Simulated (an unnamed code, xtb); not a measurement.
PBE-D3(BJ) against CCSD(T) for [Li(Me)]+, multiplicity 2. Each level is taken at its own relaxed geometries (xtb for GFN2-xTB; the unnamed code for the rest; where no basis is named, def2-TZVP; correlated levels with the program's default frozen cores; DFT functionals carry a dispersion term only where D3 is named; B3LYP without a tag has the VWN-RPA local term).

The structure compared is the lowest at CCSD(T) among those that both levels reach and that pass the checks made (modes over 15 cm⁻¹, clear bonding, no singlet with degenerate open orbitals and, where defined, T1 under 0.022 for singlets or 0.03 for open shells and <S²> within 0.1 of the pure value). Its geometry at PBE-D3(BJ):

```xyz
5

Li    -1.3344    -0.6824    -1.1727
C      0.2671     0.1367     0.2347
H      0.6189    -0.8310     0.6022
H     -0.4066     0.7237     0.8645
H      0.8549     0.6531    -0.5288
```
Charge +1, spin multiplicity 2.

| quantity | GFN2-xTB | B3LYP/6-31G* | PBE-D3(BJ) | B3LYP (VWN5)-D3(BJ) | MP2 | CCSD(T) |
|---|---|---|---|---|---|---|
| mean C–H bond (Å) | 1.082 | 1.089 | 1.093 | 1.085 | 1.083 | (withheld) |
| mean C–Li bond (Å) | 2.251 | 2.313 | 2.284 | 2.285 | 2.301 | (withheld) |
| highest mode (cm⁻¹) | 3074 | 3261 | 3173 | 3230 | 3305 | (withheld) |
| harmonic zero-point energy (kcal/mol) | 19.46 | 20.33 | 19.61 | 20.08 | 20.50 | (withheld) |

Estimate the withheld CCSD(T) values from the levels shown.


- mean C–H bond (Å), CCSD(T): 1.087
- mean C–Li bond (Å), CCSD(T): 2.293
- highest mode (cm⁻¹), CCSD(T): 3243
- harmonic zero-point energy (kcal/mol), CCSD(T): 20.19

PBE-D3(BJ) − CCSD(T): mean C–H bond (Å) +0.007; mean C–Li bond (Å) -0.009; highest mode (cm⁻¹) -71; harmonic zero-point energy (kcal/mol) -0.58.

The ab initio and DFT runs are unrestricted. Only some starts were tried; other isomers or loose complexes may lie lower. Modes are matched by rank, not by symmetry. 

CCSD(T) is a level with limits of its own, so these are differences from it and not errors. Differences are taken before rounding.
Like structures have the same bonds, angles within 12° and torsions within 30°; open shells and d-metal species must also agree within 0.045 Å and 12 % in the top mode, and such a diatomic may not be both longer by over 0.015 Å and stiffer by over 3 % at one level, to screen out the grossest mismatches of electronic state.
GFN2-xTB: This xTB method has no spin polarisation; the multiplicity only sets the occupations.
MP2, CCSD(T): Frozen core orbitals: 1, fewer than the noble-gas cores hold.
Bonds are judged by distance (1.2 times the sum of covalent radii, 1.32 for bridging hydrogen, 1.5 where pieces are held stiffly; atoms across a flat four-ring of two O, N, S or halogen bridges, and doubly bridged s-block atoms, are not joined).
